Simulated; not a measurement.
The numbers below are computed, except where a source is named.
Species: neutral rutherfordium. Configuration: [Rn] 5f12 6d5 7p1 (not the ground configuration).

Level of theory: Dirac Kohn-Sham, PBEsol, spin-unpolarised, spherical densities, point nucleus; open shells are shared between the two j in proportion to 2j + 1 (a radial shooting solver on a logarithmic mesh with Libxc functionals).

Energy parts (hartree):
| part | energy |
|---|---|
| total | -38768.2837 |
| kinetic | 52021.0391 |
| electron-nucleus | -104300.1307 |
| Hartree | 14107.7860 |
| exchange-correlation | -596.9781 |

Orbitals (lengths in bohr, moments of r in powers of bohr; r(90%) holds 90 % of the orbital's charge):
orbital,occ.,eigenvalue (hartree),<r>,<r^4>,r(90%),<r^2>
1s1/2,2,-5797.176,0.01119,9.762e-08,0.0211,0.0001799
2s1/2,2,-1137.700,0.04610,0.00001236,0.0739,0.002596
2p1/2,2,-1100.189,0.03660,6.783e-06,0.0632,0.001734
2p3/2,4,-835.3531,0.04864,0.00001647,0.0792,0.002889
3s1/2,2,-298.3029,0.1211,0.0004412,0.180,0.01697
3p1/2,2,-281.4761,0.1130,0.0003660,0.172,0.01506
3p3/2,4,-218.5139,0.1345,0.0006952,0.202,0.02106
3d3/2,4,-193.6468,0.1151,0.0004258,0.179,0.01555
3d5/2,6,-181.9879,0.1211,0.0005054,0.187,0.01711
4s1/2,2,-81.64044,0.2607,0.008476,0.374,0.07696
4p1/2,2,-73.84454,0.2575,0.008386,0.374,0.07568
4p3/2,4,-56.44606,0.2978,0.01471,0.429,0.1008
4d3/2,4,-44.64168,0.2904,0.01440,0.429,0.09716
4d5/2,6,-41.64156,0.3017,0.01661,0.445,0.1046
4f5/2,6,-26.08985,0.2826,0.01469,0.433,0.09258
4f7/2,8,-25.23707,0.2879,0.01571,0.440,0.09593
5s1/2,2,-19.72347,0.5243,0.1319,0.739,0.3077
5p1/2,2,-16.44247,0.5381,0.1499,0.764,0.3255
5p3/2,4,-11.75256,0.6208,0.2653,0.881,0.4327
5d3/2,4,-7.06834,0.6696,0.3845,0.969,0.5088
5d5/2,6,-6.38031,0.6965,0.4508,1.01,0.5504
5f5/2,5.14286,-1.08570,0.8913,1.662,1.38,0.9432
5f7/2,6.85714,-0.96749,0.9155,1.886,1.42,0.9976
6s1/2,2,-3.14402,1.121,2.810,1.59,1.404
6p1/2,2,-2.09724,1.228,4.227,1.76,1.694
6p3/2,4,-1.27651,1.485,9.282,2.14,2.483
6d3/2,2,-0.20541,2.258,71.56,3.53,6.068
6d5/2,3,-0.15742,2.468,107.8,3.91,7.316
7p1/2,0.333333,-0.10912,4.059,622.3,6.15,19.05
7p3/2,0.666667,-0.06039,5.261,1797,8.03,32.13

The highest occupied level is 7p3/2 at -1.643 eV. The density falls to 0.001 e/bohr^3 at r = 5.07 bohr.

Timing: the calculation behind this took 0.25 s of wall time on one thread (processor not recorded).
